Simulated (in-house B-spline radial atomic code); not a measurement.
Ionisation energies along the 30-electron series, configuration [Ar] 3d10 4s2, as differences of self-consistent energies. Dirac energy differences include first-order Breit, QED and recoil terms. NIST's values go from ground level to ground level; the uncertainty of those that are theory runs from under 0.1 % in few-electron ions to several per cent in heavy many-electron ones. Computed with an all-electron radial atomic-structure program (B-spline basis): Dirac-Hartree-Fock, average of the configuration, finite nuclei.

| ion | configuration after | ionisation energy (eV) | IE/(q+1)² (eV) | -ε less Coulomb ΔSCF (eV) | Breit and QED recoil part (eV) | tabulated value (eV) | computed minus tabulated (eV) |
| --- | --- | --- | --- | --- | --- | --- | --- |
| Ra58+ | [Ar] 3d10 4s1 | 3959.3 | 1.1374 | 0.32212 | -6.9139 | 3959 | 0 |
| Ac59+ | [Ar] 3d10 4s1 | 4093.5 | 1.1371 | 0.32618 | -7.2683 | 4093 | 0 |
| Th60+ | [Ar] 3d10 4s1 | ? | ? | ? | ? | ? | ? |
| Pa61+ | [Ar] 3d10 4s1 | 4370.1 | 1.1369 | 0.33465 | -8.0181 | 4370 | 0 |
| U62+ | [Ar] 3d10 4s1 | 4512.6 | 1.137 | 0.33907 | -8.4123 | 4513 | 0 |
| Np63+ | [Ar] 3d10 4s1 | 4658.2 | 1.1373 | 0.34369 | -8.8277 | 4658 | 0 |
| Pu64+ | [Ar] 3d10 4s1 | ? | ? | ? | ? | ? | ? |
| Am65+ | [Ar] 3d10 4s1 | ? | ? | ? | ? | ? | ? |
| Cm66+ | [Ar] 3d10 4s1 | 5112.9 | 1.139 | 0.35842 | -10.163 | 5110 | 3 |
| Bk67+ | [Ar] 3d10 4s1 | 5270.7 | 1.1399 | 0.36368 | -10.643 | 5270 | 1 |
| Cf68+ | [Ar] 3d10 4s1 | 5431.6 | 1.1409 | 0.36912 | -11.141 | 5430 | 2 |
| Es69+ | [Ar] 3d10 4s1 | 5595.9 | 1.142 | 0.37477 | -11.657 | 5600 | -4 |
| Fm70+ | [Ar] 3d10 4s1 | 5763.5 | 1.1433 | 0.38061 | -12.192 | 5760 | 4 |
| Md71+ | [Ar] 3d10 4s1 | 5934.6 | 1.1448 | 0.38667 | -12.748 | 5930 | 5 |
| No72+ | [Ar] 3d10 4s1 | 6109.1 | 1.1464 | 0.39297 | -13.324 | 6110 | -1 |
| Lr73+ | [Ar] 3d10 4s1 | 6287.1 | 1.1481 | 0.39948 | -13.918 | 6290 | -3 |
| Rf74+ | [Ar] 3d10 4s1 | 6468.9 | 1.15 | 0.40627 | -14.536 | 6470 | -1 |

Task: Fill in the row of Th60+.

Result: ionisation energy (eV): 4230.3; IE/(q+1)² (eV): 1.1369; -ε less Coulomb ΔSCF (eV): 0.33033; Breit and QED recoil part (eV): -7.6342; tabulated value (eV): 4230; computed minus tabulated (eV): 0.

Task: Fill in the row of Pu64+.

Result: ionisation energy (eV): 4806.6; IE/(q+1)² (eV): 1.1377; -ε less Coulomb ΔSCF (eV): 0.3484; Breit and QED recoil part (eV): -9.2528; tabulated value (eV): 4807; computed minus tabulated (eV): 0.

Task: Fill in the row of Am65+.

Result: ionisation energy (eV): 4958.2; IE/(q+1)² (eV): 1.1382; -ε less Coulomb ΔSCF (eV): 0.35331; Breit and QED recoil part (eV): -9.6979; tabulated value (eV): 4960; computed minus tabulated (eV): -2.

Timing: 34 timed runs behind this needed 0.42 to 1.1 s of wall time each (median 0.6 s), on one thread (processor not recorded).
